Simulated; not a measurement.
Species: Sb IV. Configuration: [Kr] 4d10 5s2. All-electron calculation, scalar-relativistic Kohn-Sham, r2SCAN, spin-polarised, spherical densities, finite nucleus; meta-GGA in the generalised Kohn-Sham scheme; Fermi nuclear charge, rms radius 4.6802 fm. Program: a radial shooting solver on a logarithmic mesh with Libxc functionals.

Radial electron density D(r) = 4 pi r^2 rho(r):

```
   r/bohr * D(r) (the largest magnitude, 84.7, reaches the edge; | marks zero)
 0.001982 |   *
 0.002289 |   *
 0.002644 |     *
 0.003053 |      *
 0.003498 |        *
  0.00404 |          *
 0.004666 |            *
 0.005345 |               *
 0.006173 |                  *
  0.00713 |                     *
 0.008168 |                         *
 0.009433 |                             *
  0.01089 |                                 *
  0.01258 |                                    *
  0.01441 |                                       *
  0.01665 |                                         *
  0.01923 |                                          *
  0.02203 |                                          *
  0.02544 |                                        *
  0.02938 |                                      *
  0.03366 |                                     *
  0.03887 |                                    *
  0.04489 |                                     *
  0.05184 |                                        *
   0.0594 |                                            *
   0.0686 |                                                 *
  0.07922 |                                                     *
  0.09076 |                                                      *
   0.1048 |                                                   *
   0.1211 |                                              *
   0.1387 |                                         *
   0.1602 |                                     *
    0.185 |                                      *
   0.2136 |                                          *
   0.2448 |                                            *
   0.2827 |                                           *
   0.3264 |                                     *
    0.374 |                            *
   0.4319 |                   *
   0.4988 |              *
   0.5715 |             *
     0.66 |               *
   0.7622 |               *
   0.8803 |              *
    1.009 |           *
    1.165 |       *
    1.345 |    *
    1.541 |  *
     1.78 | *
    2.055 |*
    2.355 |*
     2.72 *
    3.141 *
    3.627 *
    4.156 *
    4.799 *
    5.543 *
```

D(r) has 4 maxima, at r = 0.0199, 0.0879, 0.257, 0.750 bohr, and minima at 0.0389, 0.168, 0.549 bohr, inside which lie 1.99, 11.17, 28.97 electrons.

Cost: the run behind this took 0.2 s (wall time) on one thread (processor not recorded).
